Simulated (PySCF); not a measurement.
hydrogen peroxide (H$_{2}$O$_{2}$), singlet, at a GFN2-xTB geometry that is planar trans, unlike the molecule's true skewed equilibrium form.

The PySCF input:
```python
from pyscf import gto, scf, dft, solvent

mol = gto.M(
    atom='''
O    -0.023120    0.709965   -0.012564
O     0.023120   -0.709965    0.012564
H     0.913898    0.942485   -0.032627
H    -0.913898   -0.942485    0.032627
''',
    basis='cc-pvdz',
    charge=0,
    spin=0,
    verbose=4,
)

mf = dft.RKS(mol)
mf.xc = 'b3lyp'
mf = mf.PCM()
mf.with_solvent.method = 'IEF-PCM'
mf.with_solvent.eps = 19.264
mf.with_solvent.r_probe = 0.5
mf.kernel()
mf.analyze()
```

### Question
Give the dipole moment at the level B3LYP/cc-pVDZ, IEF-PCM(2-propanol) (PySCF).

### Answer
0.00 D, by the inversion symmetry of this planar trans geometry. The real, skewed molecule is polar.

### Question
What total energy does B3LYP/cc-pVDZ, IEF-PCM(2-propanol) give?

### Answer
-151.5511 Eh

### Question
What is the computed HOMO-LUMO gap (B3LYP/cc-pVDZ, IEF-PCM(2-propanol))?

### Answer
7.53 eV

### Question
What nuclear repulsion energy does B3LYP/cc-pVDZ, IEF-PCM(2-propanol) give?

### Answer
37.3135 Eh

### Question
What number of basis functions does B3LYP/cc-pVDZ, IEF-PCM(2-propanol) give?

### Answer
38
